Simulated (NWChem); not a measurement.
```json
[
 {"": "A", "SMILES": "[OH][Ga]([SH])[SH]", "formula": "GaH3S2O", "geometry optimised at": "PBE0/def2-SVP"},
 {"": "B", "SMILES": "[SeH][Cd][F]", "formula": "CdHSeF", "geometry optimised at": "PBE0/def2-SVP"},
 {"": "C", "SMILES": "[SH][Al]([SH])[OH]", "formula": "AlH3S2O", "geometry optimised at": "PBE0/def2-SVP"},
 {"": "D", "SMILES": "[Zn]([F])[SeH]", "formula": "ZnHSeF", "geometry optimised at": "PBE0/def2-SVP"}
]
```

**Question.** Rank by lowest singlet excitation energy, lowest first, as NWChem gives it at PBE0/def2-SVPD, TDA; def2 core potentials past Kr. Flexible species stand in one conformer each, which need not be the lowest.

**Answer.** B (4.07 eV), D (4.57 eV), A (5.24 eV), C (5.55 eV)
